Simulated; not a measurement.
B3F3. Total charge 0; singlet. Geometry PBE0-D4/def2-SVP, basis def2-TZVP.

```xyz
6

B    -1.0398   -0.2175    0.2087
B    -0.0394    0.3904   -0.8266
B     1.0597    0.0158    0.2193
F     1.7386   -0.3907    1.2309
F    -0.0966    0.9663   -2.0465
F    -1.6226   -0.7643    1.2141
```

| run | HOMO (eV) | LUMO (eV) |
| --- | --- | --- |
| A | -5.35 | -3.98 |
| B | -5.20 | -4.16 |
| C | -5.12 | -4.05 |
| D | -6.23 | -3.28 |

The structure comes from a short search, and lower isomers may exist.

Task: The runs used PBE, PBE0, r2SCAN, revPBE. Estimate which is which.

Result: A r2SCAN (0 % exact exchange); B PBE (0 % exact exchange); C revPBE (0 % exact exchange); D PBE0 (25 % exact exchange). Exact exchange lowers occupied and raises empty levels; among semilocal functionals meta-GGAs tend to open the gap a little, and such runs are hard to tell apart. The gap grows from 1.04 eV (PBE) to 2.95 eV (PBE0). The restricted singlet is unstable towards broken spin symmetry in Hartree–Fock (as tested in another run); at r2SCAN-D4/def2-TZVP, PBE-D4/def2-TZVP, revPBE-D4/def2-TZVP, PBE0-D4/def2-TZVP this wasn't settled.

Wall times with 6 atoms in the input: revPBE-D4/def2-TZVP single point, 1.2 s; PBE-D4/def2-TZVP single point, 1.6 s; PBE0-D4/def2-TZVP single point, 1.6 s; r2SCAN-D4/def2-TZVP single point, 1.9 s. They ran on 4 threads of Intel Xeon Platinum 8259CL. Each time covers all that its run computed. The hosts were shared, and the program was a development build.
